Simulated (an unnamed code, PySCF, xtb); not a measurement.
Reaction R1 → P1, each structure at its B3LYP-D3(BJ)/def2-TZVP stationary point, reached from a drawn start; harmonic modes at that level show minima.
R1, BFGeH6O (SMILES B[O][GeH3].F) (charge 0, multiplicity 1):
```xyz
10

O      0.405     0.045    -0.023
Ge    -1.413    -0.172     0.072
H     -1.615    -1.455     0.880
H     -1.871    -0.301    -1.381
H     -1.957     1.078     0.772
B      1.126     1.094     0.430
H      0.577     2.015     0.962
H      2.309     1.058     0.278
H      1.111    -1.276    -0.776
F      1.328    -2.086    -1.213
```
P1, BFGeH6O (SMILES BF.[OH][GeH3]) (charge 0, multiplicity 1):
```xyz
10

B     -1.46518    -0.79955     1.08543
H     -1.28765    -1.97665     1.11399
H     -2.33419    -0.25642     0.48011
F     -0.66614    -0.04022     1.83446
Ge     1.07900     0.23660    -1.07231
H      1.25747     0.65094    -2.53545
H     -0.13573    -0.71735    -0.91946
H      2.32999    -0.45886    -0.50356
O      0.74390     1.75897    -0.19819
H      0.47853     1.60262     0.71489
```

| level | reaction energy (kJ/mol) | minus MP2/CBS(aug-cc-pVTZ, aug-cc-pVQZ) + ΔCCSD(T)/aug-cc-pVTZ |
|---|---|---|
| GFN1-xTB | -12.2 | -40.7 |
| BLYP-D4/def2-TZVPPD | 30.2 | 1.7 |
| revPBE-D3(BJ)/def2-TZVPPD | 28.6 | 0.0 |
| revPBE-D4/def2-TZVPPD | 29.6 | 1.0 |
| B97M-V/def2-TZVPPD | 20.1 | -8.4 |
| B3LYP/def2-TZVPPD | 28.4 | -0.1 |
| B3LYP-D4/def2-TZVPPD | 29.4 | 0.9 |
| PBE0/def2-TZVPPD | 29.1 | 0.6 |
| PBE0-D4/def2-TZVPPD | 29.6 | 1.0 |
| BHLYP-D3(BJ)/def2-TZVPPD | 27.4 | -1.1 |
| M06-2X/def2-TZVPPD | 25.8 | -2.7 |
| CAM-B3LYP/def2-TZVPPD | 30.2 | 1.6 |
| CAM-B3LYP-D3(BJ)/def2-TZVPPD | 30.6 | 2.0 |
| MP2/aug-cc-pVDZ | 39.8 | 11.3 |
| SCS-MP2/aug-cc-pVDZ | 35.9 | 7.3 |
| SCS-MP2/aug-cc-pVQZ | 27.4 | -1.2 |
| CCSD/aug-cc-pVDZ | 35.0 | 6.5 |
| CCSD/aug-cc-pVTZ | 25.5 | -3.1 |
| CCSD(T)/aug-cc-pVTZ | 27.3 | -1.3 |
| MP2/CBS(aug-cc-pVTZ, aug-cc-pVQZ) + ΔCCSD(T)/aug-cc-pVTZ | 28.5 | 0.0 |

 The comparison column counts from a level with limits of its own.

P less R. No zero-point or thermal terms; no spin–orbit coupling. One arrangement of each flexible species, with no search for the lowest. No counterpoise correction.

Cores are frozen in the correlated methods. In cc and def2 sets filled d and f shells under p-block atoms count as core. CBS(a, b) extrapolates the correlation energy as X⁻³ and adds the Hartree–Fock energy of set b.

The values were computed with the unnamed code; PySCF for M06-2X and the D3/D4 terms; xtb for the GFN methods. Each number belongs to the level named beside it.
